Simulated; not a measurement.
Starting geometry of a relaxation: H4O3Si2 (intended: SMILES O[SiH]1O[SiH2]O1), torsions set: H6-O1-Si2-O3 = 0 deg.

```xyz
9

O      1.9254     1.1011    -0.2785
Si     0.4962     0.3276    -0.8310
O      0.2573    -1.1683    -0.0259
Si    -1.1359    -0.4843     0.7081
O     -0.8943     1.0130    -0.0967
H      2.2950     0.4833     0.4015
H      0.3906     0.2247    -2.2943
H     -2.3668    -1.1489     0.2538
H     -0.9675    -0.3482     2.1629
```
Charge 0, spin multiplicity 1.

The numbers are results of PBE0/def2-TZVP, restricted, not measurements.

After 10 energy evaluations the energy has fallen by 38.04 kJ/mol and the intended bonds are there. The end point (Cs): minimum. The set torsions now read -52°.

Final geometry:
```xyz
9

O      2.0008     0.8436    -0.4684
Si     0.5327     0.2435    -0.7944
O      0.1548    -1.2132    -0.0631
Si    -1.1481    -0.4963     0.7005
O     -0.7505     0.9678    -0.0018
H      2.2810     0.9344     0.4441
H      0.4296     0.2419    -2.2586
H     -2.4577    -1.0276     0.2636
H     -1.0427    -0.4941     2.1778
```

Bonds are judged by distance (1.2 times the sum of covalent radii, 1.32 for bridging hydrogen, 1.5 where pieces are held stiffly; atoms across a flat four-ring of two O, N, S or halogen bridges, and doubly bridged s-block atoms, are not joined).
